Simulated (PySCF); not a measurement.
# ZrF4(en): computed shieldings and shifts

ZrF4(en), C2H8F4N2Zr, point group C2.

Geometry:
```json
{"atom": "Zr1", "x (Å)": "-1.293", "y (Å)": "-1.317", "z (Å)": "0.011"}
{"atom": "F2", "x (Å)": "-0.877", "y (Å)": "-0.924", "z (Å)": "1.884"}
{"atom": "F3", "x (Å)": "-0.914", "y (Å)": "-0.898", "z (Å)": "-1.865"}
{"atom": "N4", "x (Å)": "1.102", "y (Å)": "-0.918", "z (Å)": "0.012"}
{"atom": "C5", "x (Å)": "1.398", "y (Å)": "0.467", "z (Å)": "-0.357"}
{"atom": "C6", "x (Å)": "0.442", "y (Å)": "1.411", "z (Å)": "0.351"}
{"atom": "N7", "x (Å)": "-0.940", "y (Å)": "1.085", "z (Å)": "-0.002"}
{"atom": "H8", "x (Å)": "1.397", "y (Å)": "-1.116", "z (Å)": "0.968"}
{"atom": "H9", "x (Å)": "1.580", "y (Å)": "-1.573", "z (Å)": "-0.605"}
{"atom": "H10", "x (Å)": "2.438", "y (Å)": "0.755", "z (Å)": "-0.126"}
{"atom": "H11", "x (Å)": "1.263", "y (Å)": "0.554", "z (Å)": "-1.446"}
{"atom": "H12", "x (Å)": "0.542", "y (Å)": "1.290", "z (Å)": "1.441"}
{"atom": "H13", "x (Å)": "0.707", "y (Å)": "2.454", "z (Å)": "0.107"}
{"atom": "H14", "x (Å)": "-1.157", "y (Å)": "1.373", "z (Å)": "-0.956"}
{"atom": "H15", "x (Å)": "-1.599", "y (Å)": "1.550", "z (Å)": "0.622"}
{"atom": "F16", "x (Å)": "-3.192", "y (Å)": "-0.987", "z (Å)": "0.018"}
{"atom": "F17", "x (Å)": "-0.925", "y (Å)": "-3.208", "z (Å)": "0.004"}
```

GIAO calculations in PySCF 2.14.0 with density-fitted response routines on the PBE0-D3(BJ)/def2-SVP structure: isolated species, scalar relativity only through the core potential, equivalent atoms averaged; basis pcSseg-1 (def2-TZVP on Zr).

(1) Give the isotropic shieldings (ppm) with KT2, PBE0.

(2) And the chemical shifts, against references computed in the same way?

(3) Which part of the shielding of F16/F17 depends on the functional?

Results:

(1) 
```json
{"atoms": "F16/F17", "environment": "fluorine bonded to Zr", "KT2": "9.4", "PBE0": "48.5"}
{"atoms": "F2/F3", "environment": "fluorine bonded to Zr", "KT2": "56.5", "PBE0": "97.5"}
{"atoms": "N4/N7", "environment": "nitrogen bonded to C, Zr, 2 H", "KT2": "206.4", "PBE0": "211.8"}
{"atoms": "C5/C6", "environment": "carbon bonded to C, N, 2 H", "KT2": "137.8", "PBE0": "141.2"}
{"atoms": "H10/H11/H12/H13", "environment": "hydrogen on a carbon bonded to C, N", "KT2": "28.20", "PBE0": "28.38"}
{"atoms": "H8/H9/H14/H15", "environment": "hydrogen on a nitrogen bonded to C, Zr", "KT2": "29.44", "PBE0": "29.55"}
{"atoms": "HOMO–LUMO gap (eV)", "environment": "–", "KT2": "6.49", "PBE0": "9.05"}
```

(2) 
```csv
atoms,"nucleus, reference",KT2,PBE0
F16/F17,"19F, CFCl3",129.2,128.8
F2/F3,"19F, CFCl3",82.1,79.8
N4/N7,"15N, NH3",57.9,53.9
C5/C6,"13C, TMS",45.4,43.2
H10/H11/H12/H13,"1H, TMS",2.98,2.88
H8/H9/H14/H15,"1H, TMS",1.74,1.72
```

(3) Diamagnetic: KT2 475, PBE0 474 ppm; paramagnetic: KT2 -466, PBE0 -426 ppm. The diamagnetic part, set mainly by inner electrons, hardly moves; the paramagnetic part goes with low-lying magnetically allowed excitations and carries the spread.

Zr is described by an effective core potential, so it has no shielding of its own here; spin–orbit effects on the atoms bonded to it, which can be large, are absent, and the values of these neighbours are rough. Unscaled 19F shifts against computed CFCl3 carry errors that often reach 10 to 50 ppm. Experimental scales use liquid or dissolved standards, which lie at an offset from isolated NH3 (liquid NH3: subtract about 20 ppm).

Wall-clock times with 17 atoms in the input: KT2/pcSseg-1 Zr:def2-TZVP NMR shielding, 67 s; PBE0/pcSseg-1 Zr:def2-TZVP NMR shielding, 73 s. They ran on one thread of Arm Neoverse V1. Each time covers all that its run computed. The hosts were shared, so the times are rough.
